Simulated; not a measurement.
Values are calculated unless marked as measured or tabulated.
Ds III, 108 electrons, occupied as [Rn] 5f14 6d6 7s2 (not the ground configuration).

Code: a radial shooting solver on a logarithmic mesh with Libxc functionals. Model: scalar-relativistic Kohn-Sham, LDA (Slater exchange, Perdew-Wang correlation), spin-polarised, spherical densities, finite nucleus; open shells are filled with parallel spins first (spin-orbit coupling, left out, can overturn this in heavy ions); Fermi nuclear charge, rms radius 6.05 fm (estimated from 0.836 A^(1/3) + 0.57 fm).

Energy parts (eV):
| part | energy |
|---|---|
| total | -1215047.14 |
| kinetic | 1582346.66 |
| electron-nucleus | -3213399.73 |
| Hartree | 433357.53 |
| exchange-correlation | -17351.60 |

Orbitals (lengths in bohr, moments of r in powers of bohr):
| orbital | occ. | eigenvalue (eV) | <1/r> |
|---|---|---|---|
| 1s up | 1 | -182811.4 | 178.3 |
| 1s down | 1 | -182811.4 | 178.3 |
| 2s up | 1 | -36896.51 | 42.13 |
| 2s down | 1 | -36896.37 | 42.13 |
| 2p up | 3 | -28107.49 | 30.60 |
| 2p down | 3 | -28107.36 | 30.60 |
| 3s up | 1 | -9849.531 | 15.09 |
| 3s down | 1 | -9849.460 | 15.09 |
| 3p up | 3 | -7498.165 | 11.96 |
| 3p down | 3 | -7498.093 | 11.96 |
| 3d up | 5 | -6010.625 | 10.80 |
| 3d down | 5 | -6010.519 | 10.80 |
| 4s up | 1 | -2793.997 | 6.605 |
| 4s down | 1 | -2793.874 | 6.605 |
| 4p up | 3 | -2032.403 | 5.421 |
| 4p down | 3 | -2032.283 | 5.421 |
| 4d up | 5 | -1466.465 | 4.856 |
| 4d down | 5 | -1466.328 | 4.856 |
| 4f up | 7 | -932.4436 | 4.502 |
| 4f down | 7 | -932.3142 | 4.502 |
| 5s up | 1 | -724.3117 | 3.125 |
| 5s down | 1 | -724.0489 | 3.125 |
| 5p up | 3 | -471.4968 | 2.570 |
| 5p down | 3 | -471.2444 | 2.570 |
| 5d up | 5 | -267.3399 | 2.187 |
| 5d down | 5 | -267.0561 | 2.188 |
| 6s up | 1 | -143.3121 | 1.397 |
| 6s down | 1 | -142.2029 | 1.404 |
| 5f up | 7 | -80.4725 | 1.729 |
| 5f down | 7 | -79.9280 | 1.735 |
| 6p up | 3 | -77.6074 | 1.076 |
| 6p down | 3 | -75.7569 | 1.083 |
| 6d up | 5 | -28.4437 | 0.7443 |
| 7s up | 1 | -27.6598 | 0.5531 |
| 6d down | 1 | -26.2558 | 0.7393 |
| 7s down | 1 | -26.0033 | 0.5395 |

The highest occupied level is 7s down at -26.003 eV. Summed over all electrons, <r^2> = 63.18 bohr^2, which gives a Langevin (diamagnetic) susceptibility term of -50 x 10^-6 cm^3/mol. The density falls to 0.001 e/bohr^3 at r = 3.93 bohr. Spin moment in Bohr magnetons: 4. The spin density at the nucleus is -14.1 e/bohr^3 (1s -1.5, 2s -9.0, 3s 2.7, 4s 3.7, 5s -0.9, 6s -129.9, 7s 120.9).

Cost: the calculation behind this needed 0.45 s (wall time) on one thread (processor not recorded).
